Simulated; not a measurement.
Program: an electronic-structure code. Geometries: PBE0-D4/def2-TZVP. ΔE: electronic, gas phase. CBS: MP2 limit from def2 TZ/QZ plus the TZ coupled-cluster correction, frozen cores. DFT in def2-TZVPP. B3LYP here is the variant with VWN-RPA as its local correlation; programs differ in this. One conformer a species, not always the lowest.

Reaction (isomerisation): `BC(=C)SC` → `CB(C)C=S`

```csv
level,ΔE (kJ/mol)
PBE-D4,-89.2
B2PLYP,-88.7
r2SCAN,-92.3
B3LYP,-88.2
HF/def2-TZVPP,-79.8
CCSD(T)/def2-TZVPP,-89.7
HF/def2-QZVPP,-79.2
CCSD/CBS(def2),-87.3
```

(1) What does CCSD(T)/CBS give? (Best estimate.)

Largest T1 diagnostic among the species: 0.016.

## Answers

(1) The program gave: -87.1 kJ/mol. The listed levels differ from it by -2.1, -1.6, -5.2, -1.1, 7.3, -2.6, 7.9, -0.2 kJ/mol.

In def2-TZVPP, CCSD(T) changes the Hartree–Fock value by −10.0 kJ/mol (the triples alone add +0.3 kJ/mol) and MP2 changes it by −8.4 kJ/mol.

CCSD(T)/CBS has its own doubt, a few kJ/mol and more with outer-core shells, so smaller differences from it don't rank the levels.

Wall times of runs on species here (12 atoms): PBE-D4/def2-TZVPP single point (2 runs), 2.7 to 2.8 s each; CCSD(T)/def2-TZVPP single point (2 runs), 2.8 min each. They ran on 4 threads of Arm Neoverse V1. The hosts were shared with other jobs. The program was a development build.
